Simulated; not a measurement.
Neutral einsteinium, 99 electrons, occupied as [Xe] 4f14 5d10 5f12 6s1 6p6 7s2 (not the ground configuration). Method: Dirac Kohn-Sham, BLYP, spin-unpolarised, spherical densities, finite nucleus; open shells fill j = l - 1/2 first; Fermi nuclear charge, rms radius 5.85 fm (estimated from 0.836 A^(1/3) + 0.57 fm); computed with a radial shooting solver on a logarithmic mesh with Libxc functionals.

Radial electron density D(r) = 4 pi r^2 rho(r):

r (bohr),D(r) (e/bohr)
0.002163,80.39
0.002979,106.6
0.004102,133.2
0.005649,153.7
0.007842,160.8
0.0108,152.3
0.01487,140.2
0.02048,146.8
0.02821,177.3
0.03916,194.8
0.05392,170.5
0.07426,162.8
0.1023,192.1
0.1408,159.2
0.1955,125.4
0.2692,143.0
0.3708,87.65
0.5106,50.87
0.7031,45.71
0.9683,27.14
1.344,14.30
1.851,6.374
2.549,2.178
3.511,0.8939
4.835,0.3710
6.711,0.08174
9.242,0.007463
12.73,0.0002145

D(r) has 4 maxima, at r = 0.00760, 0.0376, 0.106, 0.259 bohr, and minima at 0.0162, 0.0664, 0.186 bohr, inside which lie 2.12, 10.80, 30.26 electrons.

Run time: the run behind this took 0.28 s on one thread (processor not recorded).
